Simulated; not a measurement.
Reaction (formal exchange of groups at the Si–C bond): `C[SiH2]CBr` + BH₃ → `B[SiH2]CBr` + CH₄

Gas-phase electronic energies from the program, PBE0-D4/def2-TZVP geometries. CCSD(T)/CBS adds triple-zeta CCSD(T) − MP2 to the extrapolated MP2 energy (def2 sets, frozen cores). This one scheme is used for every species. Functionals use def2-TZVPP. B3LYP here is the variant with VWN-RPA as its local correlation; programs differ in this. For Br outer-core shells are correlated without core-valence functions, which leaves a few kJ/mol of doubt a bond. Scalar relativity is left out up to krypton. Each species was taken in one conformer, which may not be the lowest.

`C[SiH2]CBr`:

```xyz
11

C     1.245   -0.295   -0.931
Si    0.330   -0.176    0.688
C    -1.487    0.240    0.417
Br   -1.652    1.954   -0.496
H     1.192    0.652   -1.472
H     2.297   -0.536   -0.762
H     0.816   -1.075   -1.565
H     0.918    0.869    1.566
H     0.371   -1.481    1.410
H    -1.996   -0.491   -0.210
H    -2.035    0.338    1.353
```

BH₃:

```xyz
4

B     0.000    0.000    0.000
H    -0.017   -0.188   -1.179
H    -0.017    1.114    0.427
H     0.034   -0.927    0.751
```

`B[SiH2]CBr`:

```xyz
10

B    -1.487   -0.540   -1.105
Si    0.268    0.274   -0.555
C     0.656    0.052    1.276
Br    2.366    0.868    1.723
H    -2.224   -1.103   -0.349
H    -1.831   -0.465   -2.249
H     1.364   -0.347   -1.351
H     0.242    1.733   -0.860
H    -0.088    0.526    1.915
H     0.734   -0.998    1.556
```

CH₄:

```xyz
5

C     0.000    0.000    0.000
H     0.522   -0.864   -0.411
H     0.031    0.818   -0.719
H     0.484    0.311    0.925
H    -1.037   -0.265    0.204
```

| level | ΔE (kJ/mol) | difference from CCSD(T)/CBS |
| --- | --- | --- |
| r2SCAN-D4 | 10.6 | -5.5 |
| PBE0-D4 | 9.1 | -7.0 |
| ωB97X-V | 15.1 | -1.0 |
| ωB97M-V | 19.4 | 3.3 |
| r2SCAN | 10.0 | -6.1 |
| B3LYP | 10.2 | -5.9 |
| MP2/def2-TZVPP | 22.7 | 6.6 |
| SCS-MP2/def2-TZVPP | 21.6 | 5.5 |
| SCS-MP2/def2-QZVPP | 22.0 | 5.9 |
| CCSD/CBS(def2) | 16.4 | 0.3 |
| CCSD(T)/CBS | 16.1 | 0 |

Largest T1 diagnostic among the species: 0.010.

From PBE to PBE0 (25 % exact exchange), in def2-TZVPP and without D4, ΔE moves by +5.3 kJ/mol. The D4 term adds +3.4 kJ/mol with B3LYP and +1.9 kJ/mol with PBE0; it sums over pairs of atoms, weighted by their polarisabilities, and B3LYP, whose exchange is more repulsive, gets the larger term.

CCSD(T)/CBS has its own doubt, a few kJ/mol and more with outer-core shells, so smaller differences from it don't rank the levels.

Wall-clock times of runs on species here (4 to 11 atoms): B97M-V/def2-TZVPP single point (3 runs), 1 to 4.5 s each; r2SCAN-D4/def2-TZVPP single point (4 runs), 0.6 to 4.7 s each; PBE0-D4/def2-TZVP vibrational analysis (3 runs), 1.7 s to 1.9 min each; wB97M-V/def2-TZVPP single point (4 runs), 0.9 to 12 s each; PBE0-D4/def2-TZVP relaxation (4 runs), 0.85 to 28 s each; CCSD(T)/def2-TZVPP single point (4 runs), 0.55 s to 2.3 min each. They ran on 2 to 4 threads of Arm Neoverse V2 or Intel Xeon 6975P-C (where recorded). Some hosts were shared, so the times are rough. The program was a development build.
